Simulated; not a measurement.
Reactions of H₉NSi₂Sn, SMILES `[SiH3][NH][SnH2][SiH3]`.

Isolated molecules relaxed with PBE0-D4/def2-TZVP; ΔE leaves out vibrations. CCSD(T)/CBS is the MP2 limit (def2-TZVPP, def2-QZVPP) plus CCSD(T) − MP2 in def2-TZVPP, frozen cores. This one scheme is used for every species, atoms too. DFT in def2-TZVPP. B3LYP here is the variant with VWN-RPA as its local correlation; programs differ in this. Open shells (•) are unrestricted, without spin–orbit coupling. Spin–orbit coupling would lower the free atoms: a little for Si; strongly for Sn. Elements past krypton have def2 core potentials. Bonds to Sn are less sure, by a few kJ/mol each and by 10 to 20 or more in all where they break to atoms, as the def2 sets lack core-valence functions. Each species was taken in one conformer, which may not be the lowest.

```tsv
reaction	CCSD/CBS(def2) (eV)	HF/CBS(def2) (eV)	B2PLYP (eV)	B3LYP-D4 (eV)
`[SiH3][NH][SnH2][SiH3]` + H₂ → `[SiH3][SnH3]` + `N[SiH3]`	-0.15	-0.40	-0.23	-0.16
`[SiH3][NH][SnH2][SiH3]` + H₂ → `[SiH3][NH][SnH3]` + SiH₄	0.07	-0.27	0.00	0.09
`[SiH3][NH][SnH2][SiH3]` + H₂O → `[OH][SnH2][NH][SiH3]` + SiH₄	-0.01	-0.23	-0.12	-0.03
`[SiH3][NH][SnH2][SiH3]` + `[OH][AlH2]` → `[AlH2][O][SnH2][SiH3]` + `N[SiH3]`	-0.25	-0.37	-0.30	-0.28
`[SiH3][NH][SnH2][SiH3]` + `[CH3][AlH2]` → `[CH3][AlH][SnH2][SiH3]` + `N[SiH3]`	-0.48	-0.41	-0.50	-0.48
`[SiH3][NH][SnH2][SiH3]` → `[SiH3][NH][SnH3]` + `[SiH2]`	2.72	2.44	2.67	2.72
`[SiH3][NH][SnH2][SiH3]` + H₂S → `[SiH3][SnH2][SH]` + `N[SiH3]`	-0.56	-0.65	-0.61	-0.59
`[SiH3][NH][SnH2][SiH3]` + `[OH][Al]([OH])[O][SiH3]` → `[OH][Al]([O][SiH3])[O][SiH3]` + `[SiH3][NH][SnH3]`	-0.82	-1.20	-0.87	-0.81
`[SiH3][NH][SnH2][SiH3]` → 9 H• + N• + 2 Si• + Sn•	38.17	27.91	37.67	38.32
`[SiH3][NH][SnH2][SiH3]` + CH₃NH₂ → `C[NH][SnH2][SiH3]` + `N[SiH3]`	0.21	0.22	0.16	0.18
```

(1) Give the CCSD(T)/CBS values in the same order. (An estimate is asked.)

Largest T1 diagnostic: 0.014, for `[AlH2][O][SnH2][SiH3]`.

Answers

(1) The calculation gave: -0.09, 0.13, -0.01, -0.24, -0.47, 2.78, -0.55, -0.78, 38.58, 0.20 eV.

Wall-clock times of runs on species here (2 to 13 atoms): PBE0-D4/def2-TZVPP single point (19 runs), 0.05 to 6.5 s each on 2 to 8 threads; CCSD(T)/def2-TZVPP single point (19 runs), 0.1 s to 5.9 min each on 2 to 8 threads, plus one NVIDIA H100 GPU for one of the runs; PBE0-D4/def2-TZVP relaxation (19 runs), 0.15 s to 4.9 min each on 2 to 8 threads, plus one NVIDIA H100 GPU for one of the runs; MP2/def2-QZVPP single point (10 runs), 4.9 to 43 s each on 2 to 8 threads. They ran on various AMD EPYC and Arm Neoverse processors (where recorded). Some hosts and some GPUs were shared, so the times are rough. The program was a development build.
